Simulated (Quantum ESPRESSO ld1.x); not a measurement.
All-electron atom: U3+ in [Rn] 5f3. Method: non-relativistic Kohn-Sham, PBE, spin-unpolarised, spherical densities, point nucleus; relativity is left out, which matters for an element this heavy; computed with ld1.x of Quantum ESPRESSO 7.5.

Normalised radial functions P(r) = r R(r), r in bohr:

r              4f       5p       6s
0.0007334  0.0000   0.0010   0.0222
0.0009861  0.0000   0.0018   0.0291
0.001315   0.0000   0.0032   0.0377
0.001768   0.0000   0.0056   0.0485
0.002377   0.0000   0.0099   0.0614
0.003196   0.0000   0.0172   0.0761
0.004297   0.0000   0.0295   0.0913
0.005777   0.0000   0.0498   0.1046
0.007706   0.0001   0.0808   0.1116
0.01036    0.0004   0.1285   0.1061
0.01393    0.0011   0.1951   0.0798
0.01873    0.0031   0.2770   0.0261
0.02518    0.0089   0.3562  -0.0531
0.03385    0.0242   0.3910  -0.1373
0.04515    0.0608   0.3216  -0.1801
0.0607     0.1457   0.0916  -0.1276
0.08161    0.3187  -0.2625   0.0383
0.1097     0.6224  -0.5325   0.2197
0.1475     1.0566  -0.4057   0.2185
0.1983     1.5131   0.1892  -0.0546
0.2645     1.7698   0.7412  -0.3337
0.3557     1.6494   0.5612  -0.2183
0.4782     1.1704  -0.4045   0.2751
0.6429     0.6025  -1.2559   0.5115
0.8643     0.2096  -1.2495   0.0570
1.153      0.0469  -0.6905  -0.6437
1.55       0.0055  -0.2150  -0.9426
2.084      0.0003  -0.0357  -0.6917
2.802      0.0000  -0.0027  -0.2923
3.767      0.0000  -0.0001  -0.0689
5.064      0.0000  0.0000  -0.0078

4f: eigenvalue -430.75 eV, 0 radial nodes, <r> = 0.349 bohr, 90 % of the charge inside 0.538 bohr. 5p: eigenvalue -213.17 eV, 3 radial nodes at r = 0.0659, 0.183, 0.428 bohr, <r> = 0.789 bohr, 90 % of the charge inside 1.12 bohr. 6s: eigenvalue -57.594 eV, 5 radial nodes at r = 0.0208, 0.0771, 0.189, 0.409, 0.885 bohr, <r> = 1.67 bohr, 90 % of the charge inside 2.36 bohr.

Time and hardware: the calculation behind this took 0.58 s of wall time on one thread (processor not recorded).
